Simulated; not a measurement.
`CN[Si](F)(Cl)OC` and `CO[Si](F)(Cl)Cl` differ in one atom or group.

PBE0-D4/def2-TZVP geometries, multiplicity 1. Each molecule was computed in one conformer, which needn't be the lowest.

```json
{"property": "size of the dipole moment (B3LYP/def2-TZVPP) / D", "`CN[Si](F)(Cl)OC`": "3.11"}
{"property": "LUMO energy (PBE/def2-TZVPP) / eV", "`CN[Si](F)(Cl)OC`": "-0.12"}
{"property": "HOMO–LUMO gap (ωB97M-V/def2-TZVPP) / eV", "`CN[Si](F)(Cl)OC`": "11.99"}
{"property": "size of the dipole moment (PBE/def2-TZVPP) / D", "`CN[Si](F)(Cl)OC`": "3.02"}
{"property": "HOMO energy (ωB97M-V/def2-TZVPP) / eV", "`CN[Si](F)(Cl)OC`": "-9.78"}
{"property": "LUMO energy (ωB97M-V/def2-TZVPP) / eV", "`CN[Si](F)(Cl)OC`": "2.21"}
```

(1) What does the change do to each property? (Best estimate.)

Answers

(1) The calculation gave: 
| property | `CO[Si](F)(Cl)Cl` | shift |
| --- | --- | --- |
| size of the dipole moment (B3LYP/def2-TZVPP) / D | 2.02 | -1.09 |
| LUMO energy (PBE/def2-TZVPP) / eV | -0.55 | -0.43 |
| HOMO–LUMO gap (ωB97M-V/def2-TZVPP) / eV | 14.05 | 2.06 |
| size of the dipole moment (PBE/def2-TZVPP) / D | 1.94 | -1.08 |
| HOMO energy (ωB97M-V/def2-TZVPP) / eV | -11.59 | -1.81 |
| LUMO energy (ωB97M-V/def2-TZVPP) / eV | 2.46 | 0.25 |

With PBE0 the HOMO falls by 1.77 eV and the LUMO falls by 0.23 eV, so the gap widens by about 1.54 eV. PBE moves the HOMO by -1.58 eV and ωB97M-V by -1.81 eV. Dipoles are sizes alone; their direction can turn.

B3LYP here is the variant with VWN-RPA as its local correlation; programs differ in this.

Positive LUMOs are unbound, so they and the gaps depend on the basis.

Wall times of runs on species here (9 to 14 atoms): PBE0-D4/def2-TZVPP single point (2 runs), 2.4 to 5.5 s each on 2 to 4 threads, plus one NVIDIA H100 GPU for one of the runs; PBE0-D4/def2-TZVP vibrational analysis, 1.7 min on 4 threads. The processor was AMD EPYC 7R13 (where recorded). Some hosts and some GPUs were shared, so the times are rough. The program was a development build.
